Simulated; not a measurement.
The numbers below are computed, except where a source is named.
Ds, 110 electrons, occupied as [Rn] 5f14 6d8.75 7s1 7p0.25 (fractional occupations, a model configuration). Code: a radial shooting solver on a logarithmic mesh with Libxc functionals. Model: Dirac Kohn-Sham, PBE, spin-unpolarised, spherical densities, point nucleus; open shells fill j = l - 1/2 first. Some entries of the table are withheld. Estimate them.

orbital  occ.  eigenvalue (hartree)  <r> (bohr)  r(max) (bohr)
1s1/2       2             -6743.091     0.01008       0.005465
2s1/2       2             -1357.949     0.04145        0.03564
2p1/2       2             -1314.261     0.03247        0.02363
2p3/2       4             -952.8938     0.04557        0.03534
3s1/2       2             -361.4317      0.1098         0.1025
3p1/2       2             -342.1221      0.1020        0.09374
3p3/2       4             -255.0691      0.1253         0.1165
3d3/2       4             -227.8157      0.1069        0.08818
3d5/2       6             -212.6898      0.1133        0.09376
4s1/2       2             -101.8922      0.2359         0.2273
4p1/2       2             -92.87557      0.2322         0.2223
4p3/2       4             -68.26480      0.2751         0.2641
4d3/2       4             -55.09085      0.2667         0.2501
4d5/2       6             -51.06406      0.2782         0.2609
4f5/2       6             -33.75386         (1)         0.2139
4f7/2       8             -32.57876         (2)         0.2185
5s1/2       2             -25.73475      0.4690         0.4544
5p1/2       2             -21.83282      0.4788         0.4605
5p3/2       4             -14.90734      0.5641         0.5398
5d3/2       4              -9.46632      0.5998         0.5599
5d5/2       6              -8.48200      0.6259         0.5825
6s1/2       2              -4.36694      0.9741         0.9106
6p1/2       2              -3.03017       1.051            (3)
5f5/2       6              -2.14101      0.7452         0.6350
5f7/2       8              -1.94444      0.7638         0.6480
6p3/2       4              -1.68087       1.299            (4)
7s1/2       1              -0.31094       2.623            (5)
6d3/2       4              -0.28223       1.830          1.442
6d5/2    4.75              -0.19303       2.017          1.541
7p1/2    0.25              -0.09316       3.616          2.766
7p3/2       0              -0.02923       5.486          4.049

Answer. 
(1) 4f5/2 <r> (bohr): 0.2577
(2) 4f7/2 <r> (bohr): 0.2631
(3) 6p1/2 r(max) (bohr): 0.9636
(4) 6p3/2 r(max) (bohr): 1.165
(5) 7s1/2 r(max) (bohr): 2.208

The run behind this took 0.36 s of wall time on one thread (processor not recorded).
